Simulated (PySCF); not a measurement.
Ranking problems on computed properties.

All species are isolated and taken at one optimised geometry, non-relativistic unless stated; the electronic structure was computed with PySCF and density fitting.

Dipoles, sizes and rotational constants follow the conformer. The torsions of the flexible species, by atom-mapped SMILES:
- `[F:1][CH2:2][C:3]1([F:4])[CH2:5][CH2:6]1`: F1–C2–C3–F4 180°
- `[O:1]=[P:2]1([N:3]([SiH3:4])[SiH3:5])[CH:6]=[CH:7][CH:8]=[CH:9]1`: O1–P2–N3–Si4 7°
- `[CH2:1]=[CH:2][CH2:3][Si@H:4]([F:5])[CH2:6]/[CH:7]=[CH:8]/[F:9]`: C1–C2–C3–Si4 -110°, C2–C3–Si4–F5 -178°, C3–Si4–C6–C7 -72°, Si4–C6–C7–C8 -111°
- `[CH3:1][c:2]1[cH:3][n:4][n:5]([CH:6]2[CH2:7][CH2:8]2)[n:9]1`: N4–N5–C6–C7 132°
- `[CH3:1][O:2][Si@H:3]([SH:4])[CH2:5][C:6]([CH3:7])=[S:8]`: C1–O2–Si3–S4 -51°, O2–Si3–C5–C6 165°, Si3–C5–C6–C7 -102°, H–S4–Si3–O2 -177°
- `[CH3:1][O:2][c:3]1[n:4][c:5]([C:6]([CH3:7])=[O:8])[n:9][nH:10]1`: C1–O2–C3–N4 -1°, N4–C5–C6–C7 -10°
- `[CH2:1]=[CH:2][n:3]1[n:4][n:5][cH:6][c:7]1[CH2:8][CH3:9]`: C1–C2–N3–N4 0°, C6–C7–C8–C9 -96°
- `[CH:1]#[C:2][c:3]1[p:4][c:5]([C:6](=[O:7])[O:8][CH3:9])[cH:10][s:11]1`: P4–C5–C6–O7 180°, C5–C6–O8–C9 180°
- `[CH2:1]=[CH:2][n:3]1[cH:4][c:5]([CH2:6][CH3:7])[n:8][n:9]1`: C1–C2–N3–C4 0°, C4–C5–C6–C7 86°

(1) Rank by HOMO–LUMO gap, lowest first (PBE0/pcSseg-1 at GFN2-xTB geometries).
A. `C1C(C1)(CF)F`
B. `C=CN1N=NC=C1CC`
C. `n1c(C(C)=O)nc(OC)[nH]1`
D. `O=P1(N([SiH3])[SiH3])C=CC=C1`
E. `C=CC[Si@H](F)C/C=C/F`
F. `Cc1cnn(C2CC2)n1`
G. `CO[Si@H](S)CC(C)=S`

(2) By how much do the two ends of that ranking differ?

(3) Rank by HOMO energy, highest first (PBE0/pcSseg-1 at GFN2-xTB geometries).
A. `C=CC[Si@H](F)C/C=C/F`
B. `C1(F)(CF)CC1`
C. `CO[Si@H](S)CC(C)=S`
D. `COC1=NC(C(C)=O)=NN1`

(4) Give the two extremes of that set in hartree.

(5) Rank by dipole moment, highest first (PBE0/pcSseg-1 at GFN2-xTB geometries).
A. `FCC1(F)CC1`
B. `Cn1nc(Cl)c2ccccc21`
C. `CO[Si@@H](CC(C)=S)S`
D. `C=Cn1nncc1CC`

(6) Rank by smallest rotational constant, highest first (GFN2-xTB).
A. `Cc1cnn(C2CC2)n1`
B. `C=CN1N=NC=C1CC`
C. `COc1nc(C(C)=O)n[nH]1`
D. `FCC1(F)CC1`
E. `O(C)[Si@H](S)CC(C)=S`
F. `c1(C(=O)OC)pc(sc1)C#C`
G. `C=Cn1cc(CC)nn1`

(7) By how much do the two ends of that ranking differ?

## Answers

(1) G (4.40 eV), D (4.95 eV), C (5.99 eV), B (6.09 eV), E (6.71 eV), F (7.29 eV), A (9.74 eV).

(2) By 5.34 eV, between `FCC1(F)CC1` and `CO[Si@H](S)CC(C)=S`.

(3) C (-6.32 eV), A (-7.01 eV), D (-7.27 eV), B (-8.13 eV).

(4) `FCC1(F)CC1`: -0.299 Eh; `CO[Si@H](S)CC(C)=S`: -0.232 Eh.

(5) D (4.75 D), B (3.36 D), C (2.52 D), A (0.20 D).

(6) D (2.364 GHz), B (1.012 GHz), A (0.942 GHz), G (0.844 GHz), C (0.681 GHz), E (0.610 GHz), F (0.404 GHz).

(7) By 1.960 GHz, between `FCC1(F)CC1` and `C#Cc1pc(C(=O)OC)cs1`.

Timing: 10 timed runs behind this (PBE0/pcSseg-1 NMR shielding; inputs of 12 to 19 atoms) needed 11 s to 2.6 min of wall time each (median 40 s), on one thread of various Arm Neoverse and Intel Xeon processors (where recorded). Some hosts were shared with other jobs.
